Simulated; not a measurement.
Reaction (ligand exchange at a B–C bond): `[SiH3][SiH2]B[CH]([GaH2])[GeH3]` + CH₃OH → `COB[SiH2][SiH3]` + `[GaH2][CH2][GeH3]`

Program: an electronic-structure code. Geometries: PBE0-D4/def2-TZVP. ΔE: electronic, gas phase. CBS: MP2 limit from def2 TZ/QZ plus the TZ coupled-cluster correction, frozen cores. This one scheme is used for every species. DFT in def2-TZVPP. B3LYP here is the variant with VWN-RPA as its local correlation; programs differ in this. For Ga, Ge outer-core shells are correlated without core-valence functions, which leaves a few kJ/mol of doubt a bond. Scalar relativity is left out up to krypton. One conformer a species, not always the lowest. Close contacts that the SMILES don't draw, and that count in the energies: H···Ga 1.97 Å in `[SiH3][SiH2]B[CH]([GaH2])[GeH3]`.

CCSD(T)/CBS gives -17.4 kcal/mol.

(1) Another level gave -19.0 kcal/mol. Which?
A. B3LYP/def2-TZVPP
B. ωB97M-V/def2-TZVPP
C. PBE/def2-TZVPP
D. MP2/def2-TZVPP

Largest T1 diagnostic among the species: 0.015.

## Answers

(1) B. ωB97M-V -19.0, MP2/def2-TZVPP -16.7, PBE -21.2, B3LYP -28.9 kcal/mol.

In def2-TZVPP, CCSD(T) changes the Hartree–Fock value by +16.4 kcal/mol (the triples alone add +2.3 kcal/mol) and MP2 changes it by +17.9 kcal/mol. The D4 term adds +8.0 kcal/mol with B3LYP and +4.3 kcal/mol with PBE0; it sums over pairs of atoms, weighted by their polarisabilities, and B3LYP, whose exchange is more repulsive, gets the larger term.

CCSD(T)/CBS has its own doubt, a few kJ/mol and more with outer-core shells, so smaller differences from it don't rank the levels.

Wall-clock times of runs on species here (6 to 18 atoms): PBE0-D4/def2-TZVPP single point (4 runs), 1.1 to 9.5 s each on 2 to 4 threads, plus one NVIDIA H100 GPU for one of the runs; CCSD(T)/def2-TZVPP single point (4 runs), 6.5 s to 16 min each on 2 to 4 threads, plus one NVIDIA H100 GPU for one of the runs. They ran on various AMD EPYC and Arm Neoverse processors (where recorded). Some hosts and some GPUs were shared, so the times are rough. The program was a development build.
